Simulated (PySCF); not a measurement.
Ac⁶²⁺: ionisation energy

Ac⁶²⁺ [Ar] 3d9 [3d3/2^4 3d5/2^5, M_J = 5/2] → Ac⁶³⁺ [Ar] 3d8 [3d3/2^4 3d5/2^4, M_J = 4], as a difference of total energies. Computed with PySCF 2.14 in an uncontracted even-tempered set (15 s from 20 bohr⁻², ratio 2.8; 13 p from 26 bohr⁻², ratio 2.8; 8 d from 26 bohr⁻², ratio 2.8; 3 f from 93 bohr⁻², ratio 3), with the two-component X2C-1e Hamiltonian. Correlated levels: [Ne] frozen; the 72 highest virtual spinors dropped. "Screened" scales the spin-orbit matrix elements by Boettger's factors to mimic the two-electron term; Breit and QED terms are absent.

```
                    method  ionisation energy (eV)
           GHF (spin-free)                  6990.4
          GMP2 (spin-free)                  6991.8
 GHF (screened spin-orbit)                  6926.3
GMP2 (screened spin-orbit)                  6927.7
```

Breit and QED terms and the two-electron picture change are absent.

The spin-free rows relax to the high-spin LS determinant and lack the spin-orbit shift.

The labels give the starting determinants; with spin-orbit coupling the two ends relaxed to ⟨J²⟩ = 8.75, ⟨L²⟩ = 6.14, ⟨S²⟩ = 0.89 and ⟨J²⟩ = 20.00, ⟨L²⟩ = 13.42, ⟨S²⟩ = 1.82.

For comparison: 6923 ± 15 eV (theoretical estimate listed by NIST; NIST Atomic Spectra Database, ionization energies).
